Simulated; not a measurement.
Consider the formal exchange of groups at the Al–N bond: `[CH3][AlH][N]([SiH3])[SiH3]` + `NC1CC1` → `[CH3][AlH][CH]1CC1` + `NN([SiH3])[SiH3]`.

Isolated molecules relaxed with PBE0-D4/def2-TZVP; ΔE leaves out vibrations. CCSD(T)/CBS adds triple-zeta CCSD(T) − MP2 to the extrapolated MP2 energy (def2 sets, frozen cores). DFT in def2-TZVPP. B3LYP here is the variant with VWN-RPA as its local correlation; programs differ in this. Each species was taken in one conformer, which may not be the lowest.

```json
{"level": "r2SCAN-D4", "ΔE (eV)": "2.33", "difference from CCSD(T)/CBS": "-0.03"}
{"level": "B2PLYP", "ΔE (eV)": "2.31", "difference from CCSD(T)/CBS": "-0.05"}
{"level": "B3LYP", "ΔE (eV)": "2.23", "difference from CCSD(T)/CBS": "-0.13"}
{"level": "HF/def2-TZVPP", "ΔE (eV)": "2.41", "difference from CCSD(T)/CBS": "0.05"}
{"level": "MP2/def2-TZVPP", "ΔE (eV)": "2.41", "difference from CCSD(T)/CBS": "0.05"}
{"level": "SCS-MP2/def2-TZVPP", "ΔE (eV)": "2.38", "difference from CCSD(T)/CBS": "0.02"}
{"level": "CCSD/def2-TZVPP", "ΔE (eV)": "2.37", "difference from CCSD(T)/CBS": "0.01"}
{"level": "CCSD(T)/def2-TZVPP", "ΔE (eV)": "2.35", "difference from CCSD(T)/CBS": "-0.01"}
{"level": "HF/CBS(def2)", "ΔE (eV)": "2.42", "difference from CCSD(T)/CBS": "0.06"}
{"level": "CCSD/CBS(def2)", "ΔE (eV)": "2.37", "difference from CCSD(T)/CBS": "0.01"}
{"level": "CCSD(T)/CBS", "ΔE (eV)": "2.36", "difference from CCSD(T)/CBS": "0"}
```

Largest T1 diagnostic among the species: 0.011.

From PBE to PBE0 (25 % exact exchange), in def2-TZVPP and without D4, ΔE moves by +0.09 eV. The D4 term adds +0.04 eV with B3LYP and +0.02 eV with PBE0; it sums over pairs of atoms, weighted by their polarisabilities, and B3LYP, whose exchange is more repulsive, gets the larger term.

CCSD(T)/CBS has its own doubt, a few kJ/mol and more with outer-core shells, so smaller differences from it don't rank the levels.

Wall-clock times of runs on species here (11 to 15 atoms): PBE0-D4/def2-TZVPP single point (4 runs), 1.4 to 3.8 s each on 2 to 4 threads, plus one NVIDIA H100 GPU for one of the runs; PBE0-D4/def2-TZVP vibrational analysis (2 runs), 63 to 92 s each on 4 threads. They ran on various AMD EPYC, Arm Neoverse and Intel Xeon processors. The hosts and some GPUs were shared, so the times are rough. The program was a development build.
